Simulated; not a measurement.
`C#C[CH](Cl)[SnH3]` + `NCF` → `FC[NH][SnH3]` + `C#CCCl`  (ligand exchange at the Sn–C bond)

Computed with an electronic-structure code on PBE0-D4/def2-TZVP structures; ΔE is electronic, products minus reactants. CBS: MP2 limit from def2 TZ/QZ plus the TZ coupled-cluster correction, frozen cores. DFT in def2-TZVPP. Elements past krypton have def2 core potentials. For Sn outer-core shells are correlated without core-valence functions, which leaves a few kJ/mol of doubt a bond. One conformer a species, not always the lowest.

`C#C[CH](Cl)[SnH3]`:

Cartesian coordinates in Å:
```
C -2.205 -0.889 0.588
C -1.191 -0.252 0.693
C 0.032 0.491 0.752
Cl 1.050 0.006 2.154
Sn 1.192 0.186 -1.073
H -3.106 -1.448 0.507
H -0.162 1.556 0.873
H 1.540 -1.475 -1.162
H 2.609 1.123 -0.940
H 0.241 0.702 -2.392
```

`NCF`:

```xyz
7

N     0.051    0.180   -0.874
C     0.196   -0.227    0.461
F    -0.853    0.193    1.297
H    -0.771   -0.208   -1.314
H     0.052    1.185   -0.979
H     0.216   -1.316    0.523
H     1.109    0.194    0.886
```

`FC[NH][SnH3]`:

Z-matrix (Å, degrees):
```
C
N 1 1.399
F 1 1.414 2 113.4
H 1 1.094 2 110.8 3 -118.1
H 1 1.094 2 111.4 3 118.9
Sn 2 2.042 1 118.8 3 62.0
H 2 1.011 1 112.1 3 -75.4
H 6 1.707 2 112.3 1 -76.6
H 6 1.705 2 105.3 1 163.3
H 6 1.702 2 104.1 1 44.4
```

`C#CCCl`:

Cartesian coordinates in Å:
```
C 1.133 -1.133 0.679
C 0.343 -0.389 0.170
C -0.610 0.495 -0.457
Cl -0.827 2.017 0.459
H 1.835 -1.791 1.135
H -0.283 0.775 -1.459
H -1.591 0.026 -0.525
```

Is it downhill or uphill in electronic energy at CCSD(T)/CBS, and by how much? (An estimate is asked.)

The program gave: Downhill: ΔE = -2.1 kcal/mol.

What do these levels give: r2SCAN-D4, ωB97X-V, B2PLYP, PBE, CCSD(T)/def2-TZVPP, HF/def2-QZVPP? (An estimate is asked.)

The program gave: r2SCAN-D4 -1.7, ωB97X-V -2.9, B2PLYP -2.7, PBE -1.4, CCSD(T)/def2-TZVPP -2.2, HF/def2-QZVPP -5.0 kcal/mol.

Largest T1 diagnostic among the species: 0.013.

In def2-TZVPP, CCSD(T) changes the Hartree–Fock value by +2.6 kcal/mol (the triples alone add +0.4 kcal/mol) and MP2 changes it by +3.6 kcal/mol. The D4 term adds +0.9 kcal/mol with B3LYP and +0.5 kcal/mol with PBE0; it sums over pairs of atoms, weighted by their polarisabilities, and B3LYP, whose exchange is more repulsive, gets the larger term.

B3LYP here is the variant with VWN-RPA as its local correlation; programs differ in this.

Wall times of runs on species here (7 to 10 atoms): PBE0-D4/def2-TZVPP single point (4 runs), 1.1 to 2.9 s each on 2 to 4 threads; r2SCAN-D4/def2-TZVPP single point (4 runs), 1.9 to 4.7 s each on 2 to 4 threads; wB97X-V/def2-TZVPP single point (4 runs), 3 to 7.5 s each on 2 to 4 threads; PBE0-D4/def2-TZVP relaxation (4 runs), 8 to 41 s each on 2 to 4 threads; PBE0-D4/def2-TZVP vibrational analysis (2 runs), 32 to 43 s each on 2 threads; CCSD(T)/def2-TZVPP single point (4 runs), 13 s to 3.1 min each on 2 to 4 threads. They ran on various Arm Neoverse and Intel Xeon processors. The hosts were shared with other jobs. The program was a development build.
